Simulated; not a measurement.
Species: Pt2+. Configuration: [Xe] 4f14 5d7 6s1 (not the ground configuration).

Calculated with a radial shooting solver on a logarithmic mesh with Libxc functionals: scalar-relativistic Kohn-Sham, exchange-only r2SCAN, spin-polarised, spherical densities, finite nucleus; open shells are filled with parallel spins first (spin-orbit coupling, left out, can overturn this in heavy ions); meta-GGA in the generalised Kohn-Sham scheme; Fermi nuclear charge, rms radius 5.427 fm.

Energy parts (eV):
part                   energy
total              -500851.02
kinetic             558480.81
electron-nucleus  -1242839.46
Hartree             193011.73
exchange             -9504.10

Orbitals (lengths in bohr, moments of r in powers of bohr; <r^-3> diverges for s and p1/2; r(90%) holds 90 % of the orbital's charge):
orbital,occ.,eigenvalue (eV),r(90%),<r^-3>,<1/r>,<r^4>
1s up,1,-78522.00,0.0313,-,93.91,4.525e-07
1s down,1,-78521.99,0.0313,-,93.91,4.525e-07
2s up,1,-13843.05,0.112,-,22.03,0.00006663
2s down,1,-13842.72,0.112,-,22.03,0.00006663
2p up,3,-11999.31,0.106,24240,19.67,0.00005373
2p down,3,-11999.05,0.106,24250,19.67,0.00005373
3s up,1,-3280.962,0.274,-,8.178,0.002409
3s down,1,-3280.907,0.274,-,8.178,0.002408
3p up,3,-2741.455,0.281,5534,7.474,0.002640
3p down,3,-2741.374,0.281,5534,7.474,0.002639
3d up,5,-2154.771,0.264,689.8,7.030,0.002037
3d down,5,-2154.562,0.264,689.8,7.030,0.002037
4s up,1,-730.7017,0.595,-,3.488,0.05451
4s down,1,-730.3895,0.595,-,3.487,0.05452
4p up,3,-552.8281,0.640,1317,3.158,0.07273
4p down,3,-552.5452,0.640,1316,3.157,0.07267
4d up,5,-335.4520,0.698,143.4,2.825,0.1023
4d down,5,-335.1070,0.698,143.4,2.826,0.1019
4f up,7,-94.4107,0.834,27.05,2.387,0.2241
4f down,7,-93.8911,0.829,27.16,2.392,0.2170
5s up,1,-128.4840,1.37,-,1.406,1.541
5s down,1,-126.2303,1.36,-,1.417,1.493
5p up,3,-82.0506,1.60,213.3,1.198,2.846
5p down,3,-79.1858,1.58,219.1,1.211,2.714
5d up,5,-29.0564,2.32,13.58,0.8564,12.52
5d down,2,-25.3110,2.32,14.10,0.8665,12.66
6s up,1,-23.7690,3.48,-,0.5288,62.98
6s down,0,-19.8609,3.69,-,0.5021,79.07

The highest occupied level is 6s up at -23.769 eV. The density falls to 0.001 e/bohr^3 at r = 3.76 bohr. The spin density at the nucleus is 173.5 e/bohr^3 (1s 0.9, 2s -2.8, 3s 1.0, 4s 5.0, 5s -24.8, 6s 194.2). The electron density at the nucleus is 2.116e+06 e/bohr^3 (large components only).

The run behind this took 0.25 s of wall time on one thread (processor not recorded).
